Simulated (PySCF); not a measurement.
H$_{4}$O$_{2}$SeSi (SMILES O[SiH](O)[SeH]), singlet, at a GFN2-xTB geometry; B3LYP/6-31G, IEF-PCM(water) in PySCF.

This input is right and runs as meant.

PySCF was given this input:
```python
from pyscf import gto, scf, dft, solvent

mol = gto.M(
    atom='''
Si   -1.03531530    0.13931780    0.21270105
O    -1.79743901   -0.53128122   -1.02966861
O    -1.24737738   -0.79583729    1.51818291
Se    1.21281665    0.25661237   -0.27393743
H    -1.60748413    1.46220405    0.32532153
H    -1.66091506   -1.44332060   -1.27560143
H    -0.75645012   -0.67897586    2.32563025
H     1.64202829    0.60177089    1.05259286
''',
    basis='6-31g',
    verbose=4,
)

mf = dft.RKS(mol)
mf.xc = 'b3lyp'
mf = mf.PCM()
mf.with_solvent.method = 'IEF-PCM'
mf.with_solvent.eps = 78.3553
mf.kernel()
```

It converges to -2843.55494 Eh.

Edit:
```diff
 mf.with_solvent.method = 'IEF-PCM'
-mf.with_solvent.eps = 78.3553
+mf.with_solvent.eps = 1.78
 mf.kernel()
```

Q: What does the program do after this edit?

A: The optical dielectric constant of water was typed for the static one. The run ends without an error, but with the wrong result: -2843.54109 Eh against -2843.55494 Eh for the correct input (8.69 kcal/mol).

Edit:
```diff
 mf = mf.PCM()
-mf.with_solvent.method = 'IEF-PCM'
+mf.with_solvent.method = 'IEFPCM-SMD'
 mf.with_solvent.eps = 78.3553
```

Q: What happens when this is run?

A: The model's name is misspelt. The program stops before any SCF cycle: `RuntimeError: Unknown implicit solvent model: IEFPCM-SMD`.

Edit:
```diff
 mf.xc = 'b3lyp'
-mf = mf.PCM()
-mf.with_solvent.method = 'IEF-PCM'
-mf.with_solvent.eps = 78.3553
+mf.PCM()
 mf.kernel()
```

Q: What happens when this is run?

A: mf.PCM() returns a new object, which wasn't kept. The run ends without an error, but with the wrong result: -2843.53485 Eh against -2843.55494 Eh for the correct input (12.61 kcal/mol).
